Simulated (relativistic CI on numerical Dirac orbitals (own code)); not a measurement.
**One change at a time: Ac LI**

Base calculation: Dirac-Coulomb-Breit CI, orbitals from a KLI potential per configuration, a model potential for QED, unscaled Slater integrals.

CI space (outside the closed core [Ar] 3d10): 4s2 4p6 4d3, 4s2 4p6 4d2 4f, 4s2 4p5 4d4, 4s2 4p5 4d3 4f, 4s 4p6 4d4, 4s 4p6 4d3 4f, 4s2 4p6 4d2 5s, 4s2 4p6 4d 4f 5s, 4s2 4p6 4d2 5p, 4s2 4p5 4d3 5s, 4p6 4d4 4f, 4s2 4p6 4d2 5f, 4s 4p6 4d2 4f 5s, 4s2 4p6 4d 5s 5p, 4s2 4p6 4d2 6s, 4s2 4p6 4d2 6p, 4s2 4p6 4d2 6f, 4s2 4p6 4d2 7p, 4s2 4p6 4d 4f2, 4s2 4p6 4f3, 4s2 4p5 4d 4f3, 4s 4p6 4d 4f3, 4s2 4p6 4f2 5s, 4p6 4d5, 4p5 4d6, 4p5 4d5 4f, 4s2 4p6 4d 5s2, 4s2 4p6 4f 5s2, 4s2 4p5 4d 4f 5s2, 4s 4p6 4d 4f 5s2. Double excitations out of closed p, d and f shells are left out; levels of such configurations are missing from the list, as are those of other unlisted configurations, and high levels can miss mixing partners. These lack a partner that the ground configuration has and come out too high: 4s2 4p6 4d2 5p, 4s2 4p5 4d3 5s, 4s2 4p6 4d2 5f, 4s2 4p6 4d2 6s, 4s2 4p6 4d2 6p.

The lowest level and the first level of each name with at least 55 % of one term (blank where a level has no safe partner in the second run):

```csv
Level,Base (cm⁻¹),Shift (cm⁻¹)
4s2 4p6 4d3 4F_3/2,0,0
4s2 4p6 4d3 4F_5/2,359922,+36
4s2 4p6 4d3 4P_1/2,408238,+26
4s2 4p6 4d3 4F_7/2,758719,+62
4s2 4p6 4d3 2P_1/2,813438,+53
4s2 4p6 4d3 2H_11/2,821589,+48
4s2 4p6 4d3 2F_7/2,857856,+41
4s2 4p6 4d3 2D_3/2,947203,+27
4s2 4p6 4d2 4f 4I°_9/2,2446486,-1629
```

At this charge energies of transitions that change n are usually good to better than 1 %, and those within a shell (Δn = 0) to a few per cent.

One thing was changed in a second run, which moved the levels as shown. Which?
A. QED terms removed
B. only the first configuration
C. Breit term removed
D. configuration mixing switched off
E. one mean potential for all configurations

E. One mean potential for all configurations. One potential for all configurations removes the relaxation of the orbitals, which moves whole configurations and changes the integrals a little.

LS names give the leading component of a level, which can be under half, so a name can repeat, a term be missing and a line seem to break the LS rules.

Run times: of two timed runs behind this, the shorter needed 20 s of wall time and the longer 21 s, on one thread of Arm Neoverse N1. The hosts were shared with other jobs, which can slow a run.
